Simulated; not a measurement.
Effect of the nuclear size on neutral californium, [Rn] 5f10 7s2. Method: Dirac Kohn-Sham, PBE, spin-unpolarised, spherical densities, finite nucleus; open shells are shared between the two j in proportion to 2j + 1; Fermi nuclear charge, rms radius 5.84 fm; computed with a radial shooting solver on a logarithmic mesh with Libxc functionals. The rms radius is varied about that value; shifts are against it.

rms radius (fm)  total energy shift (eV)  density at nucleus (e/bohr^3)  1s1/2 shift (meV)  2s1/2 shift (meV)  6s1/2 shift (meV)  6p1/2 shift (meV)  7s1/2 shift (meV)  5f7/2 shift (meV)  7p1/2 (empty) shift (meV)
4.815                               -214                      1.167e+07             -81200             -14600              -48.0              0.260              -2.06               6.90                       1.47
5.5163                             -69.7                      1.067e+07             -26400              -4760              -15.6              0.081             -0.671               2.25                      0.478
5.8435                                 0                      1.028e+07              0.000              0.000              0.000              0.000              0.000              0.000                      0.000
6.2876                              96.8                      9.792e+06              36700               6610               21.6             -0.105              0.930              -3.12                     -0.663
6.4688                               137                       9.61e+06              51900               9350               30.6             -0.147               1.32              -4.41                     -0.938

Slopes of the eigenvalues against <r^2> in GHz/fm^2, as finite differences over the two radii next to the reference (eigenvalue slopes, not the field-shift constants of lines): 1s1/2 1680000, 2s1/2 302000, 6s1/2 989, 6p1/2 -4.94, 7s1/2 42.5, 5f7/2 -142, 7p1/2 (empty) -30.3.

Time and hardware: 5 timed runs behind this took 0.18 to 0.19 s of wall time each (median 0.18 s), on one thread (processor not recorded).
